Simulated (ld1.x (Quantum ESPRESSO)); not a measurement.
**americium: PAW pseudisation with PBE, non-relativistic reference atom.**

```json
{"Element": "Am (Z = 95)", "Generator": "ld1.x (Quantum ESPRESSO) 7.5", "Type": "PAW", "Functional": "PBE", "Relativity": "non-relativistic", "Frozen core": "[Xe] 4f14 5d10 5f7", "Valence charge": "10", "Reference configuration": "6s2 6p6 6d0 7s1.5 7p0.5", "Partial waves": "6s (bound): rcut 2.25, rcutus 2.40 bohr; 7s (bound): rcut 2.25, rcutus 2.40 bohr; 6p (bound): rcut 3.20, rcutus 3.40 bohr; 7p (bound): rcut 3.20, rcutus 3.40 bohr; 6d (bound, empty): rcut 3.35, rcutus 4.25 bohr; 6d channel at 2.8 Ry: rcut 3.35, rcutus 4.25 bohr", "Local potential": "all-electron potential smoothed inside 2.30 bohr (lloc = -1)", "Core correction": "Bessel-smoothed model core, default radius (core density twice the valence density)", "Augmentation charge": "BESSEL, radius 1.80 bohr"}
```

(1) Is the overlap operator S = 1 + Σ q|β⟩⟨β| positive definite (Bessel basis up to 400 Ry)?

## Answers

(1) No: its lowest eigenvalue is -0.297, in the p channel, so the generalised eigenproblem breaks down once the basis is large enough.

Its largest configuration-test error is -12 meV (6s2 6p6 6d0 7s0 7p0). Test run stopped at test 6 of 7 (negative rho).

The ghost test of this file was not conclusive. Its overlap operator is not positive definite in a basis up to 400 Ry (lowest eigenvalue p -0.30), so the file is unfit for use: the generalised eigenproblem breaks down once the basis is large enough, and its test numbers describe a broken file.

The run behind this took 2 s (wall time) on one thread (processor not recorded).
